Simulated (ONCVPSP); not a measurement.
**Transferability test, ONCV potential for Lr**

| Property | Result |
| --- | --- |
| Element | Lr |
| Generator | ONCVPSP 4.0.1 |
| Type | optimised norm-conserving Vanderbilt (ONCV) |
| Functional | PBEsol |
| Relativity | scalar-relativistic |
| Frozen core | [Xe] 4f14 5d10 |
| Valence charge | 25 |
| Reference configuration | 5f14 6s2 6p6 7s2 7p1 |
| Partial waves | 6s+7s: rc 2.05 bohr, ncon 4, nbas 8, qcut 7.7 1/bohr, 2 projectors; 6p+7p: rc 2.00 bohr, ncon 4, nbas 7, qcut 8.1 1/bohr, 2 projectors; d scattering state at 0.08 Ha: rc 2.25 bohr, ncon 4, nbas 7, qcut 4.7 1/bohr, 2 projectors, debl 1.4 Ha; 5f: rc 1.45 bohr, ncon 3, nbas 7, qcut 12.4 1/bohr, 1 projector |
| Local potential | polynomial inside 0.95 bohr (lpopt 5, dvloc0 1 Ha) |
| Core correction | Teter function, fcfact 4, rcfact 1.4 |

In the d channel the program set the typed energies aside and used 0.050, 1.450 Ha.

Energies are relative to the spin-unpolarised reference configuration 5f14 6s2 6p6 7s2 7p1; without spin polarisation the order of configurations can differ from experiment. Not all tests gave a result: 1 of 4 tests not solved or not reliable.

| valence configuration | charge | ΔE all-electron (eV) | error AE − PS (meV) |
| --- | --- | --- | --- |
| 5f14 6s2 6p6 7s2 7p0 | +1 | 3.853 | -2.5 |
| 5f14 6s2 6p6 7s1 7p0 | +2 | 18.696 | -11 |
| 5f14 6s2 6p6 6d1 7s1 7p0 | +1 | 7.373 | -14 |

Levels in the configuration 5f14 6s2 6p6 6d1 7s1 7p0:

```json
{"level": "5f", "all-electron (eV)": "-18.547", "pseudo (eV)": "-18.578"}
{"level": "6s", "all-electron (eV)": "-77.946", "pseudo (eV)": "-77.980"}
{"level": "6p", "all-electron (eV)": "-36.687", "pseudo (eV)": "-36.679"}
{"level": "7s", "all-electron (eV)": "-10.989", "pseudo (eV)": "-10.992"}
{"level": "6d", "all-electron (eV)": "-7.384", "pseudo (eV)": "-7.377"}
```

Note: ghosts flagged at negative energy: s at -373.5 eV, p at -109.7 eV; GHOST(+) flagged for d at 68.6 eV. A true bound ghost makes a file unfit for plane-wave use.

The ONCVPSP run behind this took 7.6 s of wall time on one thread (processor not recorded).
